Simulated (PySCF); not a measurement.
Species: C5H12O2Si.
SMILES: `CCO[C@@H]1CO[SiH2]C1`

The closed-shell ground state was solved at several levels (PySCF, density fitting, gas phase, non-relativistic). Isolated species at its PBE0-D3(BJ)/def2-SVP geometry (one conformer only).

```json
{"level": "wB97X-D/def2-SVPD", "basis functions": "266", "total energy (Eh)": "-637.2766", "HOMO (eV)": "-9.44", "LUMO (eV)": "2.00", "gap (eV)": "11.44", "dipole (D)": "2.32"}
{"level": "PBE0/pcSseg-1", "basis functions": "203", "total energy (Eh)": "-637.1429", "HOMO (eV)": "-7.48", "LUMO (eV)": "0.53", "gap (eV)": "8.01", "dipole (D)": "2.40"}
```

Problem. Estimate the row for CAM-B3LYP/pcSseg-1, a basis of 203 functions; the other rows only guide the guess.

Solution. Total energy -637.5140 Eh, HOMO -8.89 eV, LUMO 1.59 eV, gap 10.48 eV, dipole 2.43 D.

Problem. Over all these levels, which gives the widest orbital gap and which the narrowest?

Solution. wB97X-D/def2-SVPD (range-separated hybrid) has the widest, 11.44 eV, and PBE0/pcSseg-1 (global hybrid, 25 % exact exchange) the narrowest, 8.01 eV. Functional and basis both differ between the two, so the spread mixes both effects.

Problem. How far do the dipole and the HOMO energy spread over the levels?

Solution. The dipole runs from 2.32 to 2.43 D (mean 2.38 D) and the HOMO from -9.44 to -7.48 eV.

wB97X-D is run here without its empirical dispersion term; that term would change no orbital, density or response property at a fixed geometry.

Wall-clock times with 20 atoms in the input: PBE0/pcSseg-1 NMR shielding, 40 s; CAM-B3LYP/pcSseg-1 NMR shielding, 48 s; TDDFT wB97X-D/def2-SVPD, 9.6 min. They ran on one thread of Arm Neoverse V1. This isn't a like-for-like benchmark. The hosts were shared with other jobs, which can slow a run.
